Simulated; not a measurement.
Isolated molecules relaxed with PBE0-D4/def2-TZVP; ΔE leaves out vibrations. CBS: MP2 limit from def2 TZ/QZ plus the TZ coupled-cluster correction, frozen cores. DFT in def2-TZVPP. B3LYP here is the variant with VWN-RPA as its local correlation; programs differ in this. Elements past krypton have def2 core potentials. For Sn outer-core shells are correlated without core-valence functions, which leaves a few kJ/mol of doubt a bond. One conformer a species, not always the lowest.

`F[CH2][SnH2][Cl]` + `B[SiH](F)F` → `[BH2][SnH2][CH2]F` + `F[SiH](F)Cl`  (redistribution)

CCSD(T)/CBS gives -0.34 eV.

Task: Another level gave -0.43 eV. Which?
A. HF/def2-TZVPP
B. MP2/def2-TZVPP
C. B2PLYP/def2-TZVPP
D. B3LYP-D4/def2-TZVPP

Result: B. MP2/def2-TZVPP -0.43, B2PLYP -0.31, B3LYP-D4 -0.27, HF/def2-TZVPP -0.19 eV.

Largest T1 diagnostic among the species: 0.013.

In def2-TZVPP, CCSD(T) changes the Hartree–Fock value by −0.19 eV (the triples alone add −0.02 eV) and MP2 changes it by −0.24 eV.

CCSD(T)/CBS has its own doubt, a few kJ/mol and more with outer-core shells, so smaller differences from it don't rank the levels.

Wall-clock times of runs on species here (5 to 10 atoms): PBE0-D4/def2-TZVPP single point (4 runs), 2 to 3.4 s each; CCSD(T)/def2-TZVPP single point (4 runs), 21 s to 2.4 min each. They ran on 2 to 4 threads of Arm Neoverse V1 (where recorded). Some hosts were shared with other jobs. The program was a development build.
